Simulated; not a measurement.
All-electron atom: No9+ in [Rn] 5f7. Calculated with a radial shooting solver on a logarithmic mesh with Libxc functionals: scalar-relativistic Kohn-Sham, PBE, spin-polarised, spherical densities, finite nucleus; open shells are filled with parallel spins first (spin-orbit coupling, left out, can overturn this in heavy ions); Fermi nuclear charge, rms radius 5.9 fm (estimated from 0.836 A^(1/3) + 0.57 fm).

Radial electron density D(r) = 4 pi r^2 rho(r):

```
   r/bohr * D(r) (the largest magnitude, 206, reaches the edge; | marks zero)
0.0005693 |    *
0.0007654 |       *
 0.001021 |          *
 0.001373 |              *
 0.001831 |                   *
 0.002461 |                         *
 0.003309 |                               *
 0.004413 |                                    *
 0.005934 |                                       *
 0.007914 |                                       *
  0.01064 |                                     *
  0.01419 |                                  *
  0.01908 |                                     *
  0.02545 |                                              *
  0.03421 |                                                      *
  0.04563 |                                                  *
  0.06135 |                                           *
  0.08183 |                                                *
     0.11 |                                                     *
   0.1479 |                                       *
   0.1973 |                                   *
   0.2652 |                                       *
   0.3538 |                        *
   0.4756 |              *
   0.6344 |             *
   0.8529 |       *
    1.138 |    *
    1.529 | *
     2.04 *
    2.743 *
    3.658 *
```

D(r) has 4 maxima, at r = 0.00685, 0.0362, 0.103, 0.247 bohr, and minima at 0.0145, 0.0639, 0.178 bohr, inside which lie 1.81, 10.65, 30.14 electrons.

The calculation behind this needed 0.36 s (wall time) on one thread (processor not recorded).
